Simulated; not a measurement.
An input meant for the cluster B2P2⁺ (charge 1, doublet; atoms displaced at random, 0.08 Å in each coordinate).

```yaml
crystal:
  periodic: [false, false, false]
  atoms:
    - {symbol: B, position_ang: [0.150371, -0.718223, 0.421873]}
    - {symbol: B, position_ang: [-0.142768, 0.755133, -0.191450]}
    - {symbol: P, position_ang: [1.381787, -0.235512, -1.162996]}
    - {symbol: P, position_ang: [1.081787, -0.235512, -1.162996]}
basis:
  gaussian: {orbitals: def2-mTZVPP}
total_charge: 1
magnetization: {spin_polarized: true, initial_magnetization: 1}
hamiltonian: {xc: {name: rPW86-PBE}, dispersion: d4}
scf: {omitted_lower_state_checks: [starts]}
output: {forces: true}
```

```sh
$ dft run in.yaml --threads 4 --pin off --events-out ev --progress --plain --max-ram 3916MiB
```

Output, abridged:

```
Functional definition: rPW86-PBE
833 factors; their error is unknown
mean field evaluation 1: about -17546.8295 eV, gradient 1.0e2 eV
mean field evaluation 2: about -16981.8298 eV, gradient 2.6e2 eV
mean field evaluation 4: about -17615.6701 eV, gradient 3.4e1 eV
mean field evaluation 8: about -17624.0150 eV, gradient 8.6e-1 eV
mean field evaluation 16: about -17623.9839 eV, gradient 1.7e-2 eV
mean field evaluation 32: about -17623.9843 eV, gradient 1.2e-7 eV
a density is far from that of the atoms, so the factors are made again for it
896 factors; integrals over basis functions are off by at most 7.1e-4 eV
mean field -17623.97767920 eV, -647.6692337495 hartree, gradient 6.3e-6 eV, S^2 0.787034; 0 other end points of the search recorded, 0 dependent functions left out
reference -17623.97777060 eV, -647.6692371084 hartree; 20, 19 occupied and 72, 73 virtual orbitals, 896 factors
Total energy: -17624.12262425 eV, -647.6745603818 hartree
Atom 0 at     0.150371    -0.718223     0.421873 Å, force    -0.641806     0.948944     0.567707 eV/Å
Atom 1 at    -0.142768     0.755133    -0.191450 Å, force    -0.023878    -1.373591     0.447672 eV/Å
Atom 2 at     1.381787    -0.235512    -1.162996 Å, force 16617.556918    -1.706745     0.121971 eV/Å
Atom 3 at     1.081787    -0.235512    -1.162996 Å, force -16616.891234     2.131392    -1.137350 eV/Å
Dipole moment:     0.014189    -0.049676    -0.227443 e Å
Checks for a lower state left out: starts
```

In this input one atom was put on top of another. The calculation finished and met its thresholds. The result belongs to that input, not to the species as meant.

Time and hardware: the calculation behind this (4 atoms in its input) took 13 s on 4 threads of Arm Neoverse V2. The host was shared, and the program was a development build.
